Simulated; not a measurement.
`[CH3][GeH2][CH]=[Se]` + `OC(O)[SeH]` → `C[Se]C(O)O` + `[GeH3][CH]=[Se]`  (substitution at a C–Ge bond)

Program: an electronic-structure code. Geometries: PBE0-D4/def2-TZVP. ΔE: electronic, gas phase. CBS: MP2 limit from def2 TZ/QZ plus the TZ coupled-cluster correction, frozen cores. Functionals use def2-TZVPP. For Ge, Se outer-core shells are correlated without core-valence functions, which leaves a few kJ/mol of doubt a bond. Scalar relativity is left out up to krypton. One conformer a species, not always the lowest.

```json
{"level": "r2SCAN-D4", "ΔE (kJ/mol)": "29.1"}
{"level": "PBE", "ΔE (kJ/mol)": "25.4"}
{"level": "MP2/def2-QZVPP", "ΔE (kJ/mol)": "24.8"}
{"level": "CCSD/CBS(def2)", "ΔE (kJ/mol)": "24.3"}
```

Task: What does CCSD(T)/CBS give? (Estimate.)

Result: the program gave: +24.6 kJ/mol. The listed levels differ from it by 4.5, 0.8, 0.2, -0.3 kJ/mol.

Largest T1 diagnostic among the species: 0.014.

In def2-TZVPP, CCSD(T) changes the Hartree–Fock value by +3.2 kJ/mol (the triples alone add +0.3 kJ/mol) and MP2 changes it by +4.1 kJ/mol.

CCSD(T)/CBS has its own doubt, a few kJ/mol and more with outer-core shells, so smaller differences from it don't rank the levels.

Wall-clock times of runs on species here (7 to 11 atoms): PBE0-D4/def2-TZVPP single point (4 runs), 3.8 to 4.2 s each; CCSD(T)/def2-TZVPP single point (4 runs), 96 s to 6 min each. They ran on 2 to 4 threads of Arm Neoverse V1 or Intel Xeon 6975P-C. The hosts were shared, and the program was a development build.
